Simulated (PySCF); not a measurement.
C₂H₆AlCl, charge +1, doublet, at a GFN2-xTB geometry (such geometries of metal compounds can be far from the true shape) (a state made from the parent by changing its charge; the spin is typed, not shown lowest).

The PySCF input:
```python
from pyscf import gto, scf, dft

mol = gto.M(
    atom='''
Al    0.091244   -0.104779    0.096178
C     1.983315   -0.847047   -0.125519
H     1.975511   -1.925332    0.039993
H     2.631427   -0.352767    0.600482
H     2.278661   -0.598749   -1.147671
C    -0.336721   -1.043797    1.861153
H    -0.491636   -2.104434    1.655017
H    -1.254391   -0.577458    2.227328
H     0.490321   -0.906274    2.559179
Cl   -0.982096    1.127777   -1.035203
''',
    basis='sto-3g',
    charge=1,
    spin=1,
    verbose=3,
)

mf = dft.UKS(mol)
mf.xc = 'pbe0'
mf.kernel()
```

### Question
What does this run give for the nuclear repulsion energy, Mulliken (on the basis functions themselves) charges in atom order, <S^2>?

### Answer

nuclear repulsion energy: 189.9998 Eh
Mulliken (on the basis functions themselves) charges in atom order: Al1 1.08, C2 -0.35, H3 0.14, H4 0.14, H5 0.15, C6 -0.35, H7 0.14, H8 0.15, H9 0.14, Cl10 -0.24
<S^2>: 0.761

These values belong to the state on which the SCF converged, which isn't shown to be the lowest.
